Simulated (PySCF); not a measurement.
Ranking problems on computed properties.

Species are written as SMILES; each is one conformer at its optimised geometry, gas phase, non-relativistic unless stated; the electronic structure was computed with PySCF and density fitting.

The conformers computed, where there is a choice (atom-mapped SMILES and torsion angles):
- `[CH3:1][c:2]1[cH:3][c:4]([C:5]([F:6])([F:7])[F:8])[nH:9][n:10]1`: C3–C4–C5–F6 108°
- `[CH:1]#[C:2][C@:3]([CH3:4])([F:5])[SiH2:6][OH:7]`: C2–C3–Si6–O7 170°, H–O7–Si6–C3 -47°
- `[CH2:1]=[CH:2][SiH2:3][SH:4]`: C1–C2–Si3–S4 127°, H–S4–Si3–C2 -45°
- `[CH3:1][CH2:2][c:3]1[cH:4][n:5][c:6]([F:7])[cH:8][n:9]1`: C1–C2–C3–C4 79°
- `[CH2:1]=[CH:2][CH:3]([SiH3:4])[SiH3:5]`: C1–C2–C3–Si4 118°
- `[F:1][C@:2]([SiH3:3])([Cl:4])[CH2:5][SiH3:6]`: F1–C2–C5–Si6 63°
- `[CH2:1]=[CH:2][CH2:3][n:4]1[cH:5][c:6]([F:7])[cH:8][n:9]1`: C1–C2–C3–N4 131°, C2–C3–N4–C5 -71°

Task: Rank by smallest rotational constant, highest first (GFN2-xTB).
A. `Cc1cc(C(F)(F)F)[nH]n1`
B. `CCc1cnc(F)cn1`
C. `Cc1cc(F)c(C)nn1`
D. `C=C[SiH2]S`
E. `C#C[C@](C)(F)[SiH2]O`

Result: D (1.916 GHz), E (1.343 GHz), C (0.959 GHz), B (0.884 GHz), A (0.728 GHz).

Task: By how much do the two ends of that ranking differ?

Result: By 1.188 GHz, between `C=C[SiH2]S` and `Cc1cc(C(F)(F)F)[nH]n1`.

Task: Rank by HOMO–LUMO gap, highest first (CAM-B3LYP/def2-SVPD at GFN2-xTB geometries).
A. `F[C@]([SiH3])(Cl)C[SiH3]`
B. `Cc1cpc([SiH3])pc1`
C. `C=CC([SiH3])[SiH3]`
D. `C[SiH]1C[SiH2]C1`

Result: A (10.35 eV), D (9.98 eV), C (9.38 eV), B (7.33 eV).

Task: By how much do the two ends of that ranking differ?

Result: By 3.02 eV, between `F[C@]([SiH3])(Cl)C[SiH3]` and `Cc1cpc([SiH3])pc1`.

Task: Rank by lowest triplet excitation (Tamm–Dancoff), lowest first (TDA CAM-B3LYP/def2-SVPD at GFN2-xTB geometries).
A. `F[C@]([SiH3])(Cl)C[SiH3]`
B. `C=CCn1cc(F)cn1`
C. `C=C[SiH2]S`
D. `Cc1cpc([SiH3])pc1`
E. `C[SiH]1C[SiH2]C1`

Result: D (2.88 eV), C (4.32 eV), B (4.52 eV), A (6.16 eV), E (6.42 eV).

Task: Give the two extremes of that set in kJ/mol.

Result: `Cc1cpc([SiH3])pc1`: 278 kJ/mol; `C[SiH]1C[SiH2]C1`: 619 kJ/mol.

Task: Rank by lowest singlet excitation, lowest first (TDDFT CAM-B3LYP/def2-SVPD at GFN2-xTB geometries).
A. `C(C=C)n1ncc(c1)F`
B. `C=CC([SiH3])[SiH3]`
C. `c1(cpc([SiH3])pc1)C`
D. `F[C@]([SiH3])(Cl)C[SiH3]`
E. `S[SiH2]C=C`

Result: C (4.09 eV), E (5.90 eV), A (6.37 eV), B (6.58 eV), D (6.86 eV).

Task: Give the two extremes of that set as wavelengths.

Result: `Cc1cpc([SiH3])pc1`: 303 nm; `F[C@]([SiH3])(Cl)C[SiH3]`: 181 nm.

Task: Rank by HOMO energy, lowest first (CAM-B3LYP/def2-SVPD at GFN2-xTB geometries).
A. `F[C@]([SiH3])(Cl)C[SiH3]`
B. `Cc1cc(C(F)(F)F)[nH]n1`
C. `S[SiH2]C=C`
D. `Cc1cpc([SiH3])pc1`

Result: A (-9.52 eV), B (-9.05 eV), C (-8.58 eV), D (-8.39 eV).

Task: Rank by dipole moment, highest first (CAM-B3LYP/def2-SVPD at GFN2-xTB geometries).
A. `Cc1cpcpc1[SiH3]`
B. `C1[SiH](C[SiH2]1)C`
C. `C=CCn1cc(F)cn1`
D. `[SiH2](S)C=C`
E. `Cc1cc(C(F)(F)F)[nH]n1`
F. `CC1=CP=C([SiH3])P=C1`

Result: C (2.80 D), F (2.33 D), D (2.03 D), A (1.60 D), E (1.15 D), B (0.59 D).

Task: Give the two extremes of that set in atomic units.

Result: `C[SiH]1C[SiH2]C1`: 0.23 au; `C=CCn1cc(F)cn1`: 1.10 au.

Timing: 11 timed runs behind this (inputs of 10 to 16 atoms) needed 13 s to 2.3 min of wall time each (median 71 s), on one thread of various Arm Neoverse and Intel Xeon processors (where recorded). Some hosts were shared with other jobs, which can slow a run.
